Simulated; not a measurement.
A nudged elastic band was laid between two geometries of AlBH$_{4}$OS (8 atoms, charge 0, multiplicity 1).

Computed with RKS PBE0-D4/def2-SVP.

```
movable images  : 5
climbing image  : yes
spring          : 5.0 eV/Å²
optimiser       : quadratic models (default)
start path      : IDPP
force threshold : 0.03 eV/Å
iteration limit : 60
end points      : relaxed
```

First end point:

```xyz
8
Properties=species:S:1:pos:R:3
B -1.325 -0.145 -1.203
O -0.531 0.117 -0.160
Al 0.464 0.471 1.176
S 2.491 -0.318 1.184
H -1.984 -1.167 -1.214
H -1.375 0.640 -2.131
H -0.089 1.344 2.358
H 2.349 -0.941 -0.009
```

Last end point:

```xyz
8
Properties=species:S:1:pos:R:3
B -1.517 -0.169 -1.360
O -0.636 0.033 -0.375
Al 0.497 0.277 0.869
S 2.469 -0.589 0.567
H -2.235 -1.150 -1.331
H -1.589 0.631 -2.273
H 0.089 1.094 2.149
H 2.922 -0.128 1.755
```

Q: What changes between the two ends?

A: No bond is made or broken. The dihedral O2–Al3–S4–H8 goes from -1 to 180°.

Q: Give the energies along the band, and the barrier.

A: The forces met the threshold. The highest image is number 3 of 0 to 6, 0.206 eV above the first end and 0.209 eV above the last; the last end lies 0.003 eV below the first. A vibrational analysis at the climbing image gives one clearly imaginary mode, 264i cm⁻¹: a first-order saddle point.

```tsv
image	path coordinate (Å)	energy (eV)	dihedral O2–Al3–S4–H8 (°)
0	0.00	0.000	-1
1	0.53	0.037	-22
2	1.07	0.148	-55
3	1.60	0.206	-89
4	2.16	0.147	-124
5	2.72	0.037	-156
6	3.28	-0.003	180
```

Q: What is the geometry of the highest image?

A: 
```xyz
8
Properties=species:S:1:pos:R:3:forces:R:3
B -1.385 0.225 -1.306 0.00 0.00 0.00
O -0.558 0.233 -0.257 0.00 0.00 0.00
Al 0.526 0.259 1.054 0.01 0.01 0.00
S 2.630 -0.260 0.692 -0.01 0.00 0.00
H -1.993 -0.791 -1.582 0.00 0.00 0.00
H -1.522 1.234 -1.971 0.00 0.00 0.00
H -0.067 0.669 2.450 0.00 0.00 0.00
H 2.369 -1.569 0.920 0.00 -0.01 0.00
```

Q: What are the harmonic wavenumbers there?

A: 264i, 93, 119, 180, 233, 420, 478, 617, 664, 728, 1000, 1060, 1234, 1465, 2002, 2522, 2611, 2699 cm⁻¹.

The run took 2.5 min on 1 thread of Arm Neoverse V1, with other jobs on the host, peak memory 0.16 GiB.
